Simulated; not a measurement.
Reactions of ClFH6N2SSi2, SMILES `N[SiH](F)S[SiH](N)Cl`.

Gas-phase electronic energies from the program, PBE0-D4/def2-TZVP geometries. CCSD(T)/CBS is the MP2 limit (def2-TZVPP, def2-QZVPP) plus CCSD(T) − MP2 in def2-TZVPP, frozen cores. This one scheme is used for every species. Functionals use def2-TZVPP. B3LYP here is the variant with VWN-RPA as its local correlation; programs differ in this. For Se outer-core shells are correlated without core-valence functions, which leaves a few kJ/mol of doubt a bond. Scalar relativity is left out up to krypton. Each species was taken in one conformer, which may not be the lowest.

| reaction | ωB97M-V (eV) | B3LYP-D4 (eV) | MP2/CBS(def2) (eV) | B2PLYP (eV) |
| --- | --- | --- | --- | --- |
| `N[Si@H](F)S[Si@@H](N)Cl` + `N[SiH2]O[SiH](N)O` → `N[Si@H](Cl)O[Si@@H](N)O` + `N[SiH2]S[SiH](N)F` | -0.09 | -0.10 | -0.09 | -0.11 |
| `N[Si@H](F)S[Si@@H](N)Cl` + H₂Se → `N[SiH](F)[SeH]` + `N[SiH](S)Cl` | 0.09 | 0.10 | 0.06 | 0.02 |
| `N[Si@H](F)S[Si@@H](N)Cl` + `N[SiH2][SiH3]` → `N[SiH]([SiH3])Cl` + `N[SiH2]S[SiH](N)F` | -0.12 | -0.12 | -0.12 | -0.13 |
| `N[Si@H](F)S[Si@@H](N)Cl` + `N[SiH3]` → `N[SiH2][SiH](N)Cl` + `N[SiH](F)S` | 0.77 | 0.71 | 0.85 | 0.70 |
| `N[Si@H](F)S[Si@@H](N)Cl` + `NC[SiH2]N` → `NC[SiH](N)F` + `N[SiH2]S[SiH](N)Cl` | -0.18 | -0.17 | -0.18 | -0.16 |
| `N[Si@H](F)S[Si@@H](N)Cl` + `O[Si](O)(F)O[SiH3]` → `N[Si@H](F)S[Si@@H](N)O` + `O[Si](F)(Cl)O[SiH3]` | 0.05 | 0.03 | 0.05 | 0.03 |
| `N[Si@H](F)S[Si@@H](N)Cl` + `OCF` → `N[SiH](F)OCF` + `N[SiH](S)Cl` | -0.42 | -0.41 | -0.38 | -0.51 |
| `N[Si@H](F)S[Si@@H](N)Cl` + fluoromethane → `N[SiH](F)F` + `CS[SiH](N)Cl` | -1.29 | -1.24 | -1.41 | -1.37 |
| `N[Si@H](F)S[Si@@H](N)Cl` + HCl → `N[SiH](Cl)Cl` + `N[SiH](F)S` | -0.37 | -0.34 | -0.34 | -0.44 |
| `N[Si@H](F)S[Si@@H](N)Cl` + `N[SiH2]N` → `N[SiH2]N[SiH](N)F` + `N[SiH](S)Cl` | -0.16 | -0.17 | -0.12 | -0.20 |

**Question.** Give the CCSD(T)/CBS values in the same order. (Best estimate.)

**Answer.** Computed: -0.10, 0.05, -0.12, 0.74, -0.17, 0.05, -0.43, -1.36, -0.36, -0.17 eV.

Largest T1 diagnostic: 0.012, for `N[Si@H](F)S[Si@@H](N)O`.

Wall-clock times of runs on species here (2 to 14 atoms): PBE0-D4/def2-TZVPP single point (27 runs), 0.2 to 12 s each on 2 to 4 threads, plus one NVIDIA H100 GPU for 8 of the runs; wB97M-V/def2-TZVPP single point (27 runs), 0.8 to 21 s each on 2 to 4 threads, plus one NVIDIA H100 GPU for 8 of the runs; MP2/def2-QZVPP single point (20 runs), 2.7 to 43 s each on 2 to 4 threads, plus one NVIDIA H100 GPU for 8 of the runs; PBE0-D4/def2-TZVP vibrational analysis (16 runs), 1.5 s to 3.5 min each on 2 to 4 threads. They ran on various AMD EPYC, Arm Neoverse and Intel Xeon processors (where recorded). Some hosts and some GPUs were shared, so the times are rough. The program was a development build.
